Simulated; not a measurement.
Values are calculated unless marked as measured or tabulated.
Question: Species: Bh I. Configuration: [Rn] 5f14 6d3 7s2 7d2 (not the ground configuration). Code: a radial shooting solver on a logarithmic mesh with Libxc functionals. Model: Dirac Kohn-Sham, PBE, spin-unpolarised, spherical densities, finite nucleus; open shells fill j = l - 1/2 first; Fermi nuclear charge, rms radius 5.97 fm (estimated from 0.836 A^(1/3) + 0.57 fm). Some entries of the table are withheld. Estimate them.

orbital  occ.  eigenvalue (hartree)  <r> (bohr)
1s1/2       2             -6220.127     0.01070
2s1/2       2             -1236.413     0.04394
2p1/2       2             -1201.862     0.03454
2p3/2       4             -893.5199     0.04705
3s1/2       2             -327.0006      0.1157
3p1/2       2             -310.3852      0.1074
3p3/2       4             -236.6245      0.1297
3d3/2       4             -210.5695      0.1108
3d5/2       6             -197.2551      0.1171
4s1/2       2             -90.99915      0.2487
4p1/2       2                   (1)      0.2446
4p3/2       4                   (2)      0.2859
4d3/2       4             -49.90524      0.2780
4d5/2       6             -46.41880      0.2894
4f5/2       6             -29.98180      0.2696
4f7/2       8             -28.97684      0.2749
5s1/2       2             -22.60328      0.4974
5p1/2       2             -19.14118      0.5080
5p3/2       4             -13.47648      0.5920
5d3/2       4              -8.42460      0.6346
5d5/2       6              -7.60409      0.6613
6s1/2       2                   (3)       1.055
6p1/2       2              -2.83239       1.144
5f5/2       6              -1.81843         (4)
6p3/2       4              -1.80572       1.390
5f7/2       8              -1.66815         (5)
6d3/2       3                   (6)       1.896
7s1/2       2              -0.55742       2.590
6d5/2       0                   (7)       2.018
7p1/2       0              -0.31986       3.109
7p3/2       0              -0.20726       3.906
7d3/2       2              -0.04426       7.353
7d5/2       0              -0.04080       7.659

Answer: 
(1) 4p1/2 eigenvalue (hartree): -83.01334
(2) 4p3/2 eigenvalue (hartree): -62.39557
(3) 6s1/2 eigenvalue (hartree): -3.97775
(4) 5f5/2 <r> (bohr): 0.8203
(5) 5f7/2 <r> (bohr): 0.8421
(6) 6d3/2 eigenvalue (hartree): -0.56427
(7) 6d5/2 eigenvalue (hartree): -0.48970

The calculation behind this took 0.22 s of wall time on one thread (processor not recorded).
